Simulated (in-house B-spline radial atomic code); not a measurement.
Successive ionisation energies of neptunium; each step leads to the configuration of the next row (after the last: [Ne] 3s2 3p4). NIST's values go from ground level to ground level; the uncertainty of those that are theory runs from under 0.1 % in few-electron ions to several per cent in heavy many-electron ones. Computed with a B-spline radial code for spherical atoms: non-relativistic Hartree-Fock, average of the configuration, point nuclei.

This level leaves out relativity, spin-orbit splitting included, which matters for heavy ions.

```csv
ion,configuration,ionisation energy (eV),tabulated value (eV),tabulated kind,computed minus tabulated (eV),highest orbital,largest mean radius (bohr)
Np59+,[Ar] 3d10 4s2 4p4,3789.9,3872,tabulated theory,-82,4p,0.31844
Np60+,[Ar] 3d10 4s2 4p3,3863.7,3947,tabulated theory,-83,4p,0.31742
Np61+,[Ar] 3d10 4s2 4p2,3938.0,4353,tabulated theory,-415,4p,0.31642
Np62+,[Ar] 3d10 4s2 4p1,4012.7,4441,tabulated theory,-428,4p,0.31542
Np63+,[Ar] 3d10 4s2,4192.6,4658,tabulated theory,-465,4s,0.31442
Np64+,[Ar] 3d10 4s1,4269.9,4744,tabulated theory,-474,4s,0.31321
Np65+,[Ar] 3d10,7639.8,7610,tabulated theory,30,3d,0.16441
Np66+,[Ar] 3d9,7810.9,7770,tabulated theory,41,3d,0.16376
Np67+,[Ar] 3d8,7983.5,7950,tabulated theory,33,3d,0.16312
Np68+,[Ar] 3d7,8157.5,8130,tabulated theory,28,3d,0.16249
Np69+,[Ar] 3d6,8333.0,8310,tabulated theory,23,3d,0.16185
Np70+,[Ar] 3d5,8510.0,8480,tabulated theory,30,3d,0.16122
Np71+,[Ar] 3d4,8688.5,8890,tabulated theory,-202,3d,0.1606
Np72+,[Ar] 3d3,8868.4,9070,tabulated theory,-202,3d,0.15998
Np73+,[Ar] 3d2,9049.8,9270,tabulated theory,-220,3d,0.15936
Np74+,[Ar] 3d1,9232.6,9450,tabulated theory,-217,3d,0.15875
Np75+,[Ne] 3s2 3p6,9712.4,9970,tabulated theory,-258,3p,0.15814
Np76+,[Ne] 3s2 3p5,9868.4,10130,tabulated theory,-262,3p,0.15769
```

Problem. Where is the largest jump?

Solution. From Np64+ to Np65+, by a factor of 1.79 (4269.9 to 7639.8 eV); the highest orbital goes from 4s to 3d.

Timing: 19 timed runs behind this took 0.03 to 0.11 s of wall time each (median 0.05 s), on one thread (processor not recorded).
